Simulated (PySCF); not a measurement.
Br₂ClGa. Atoms are numbered in the order given.

```xyz
4

Ga     0.0000     0.0000     0.3579
Cl     0.0000     0.0000     2.4988
Br     0.0000     1.9825    -0.7654
Br     0.0000    -1.9825    -0.7654
```

Geometry: B3LYP-D3(BJ)/def2-SVP.

All values below come from PySCF with PBE0/def2-TZVP.

ESP charges are fitted to the potential on shells at 1.4 to 2.0 van der Waals radii. Atomic charges (e):

```
atom    IAO  Löwdin  Mulliken  meta-Löwdin  ESP fit
----  -----  ------  --------  -----------  -------
Ga1    0.68   -0.64      0.65         0.65     0.44
Cl2   -0.28    0.21     -0.23        -0.25    -0.17
Br3   -0.20    0.22     -0.21        -0.20    -0.13
Br4   -0.20    0.22     -0.21        -0.20    -0.13
```
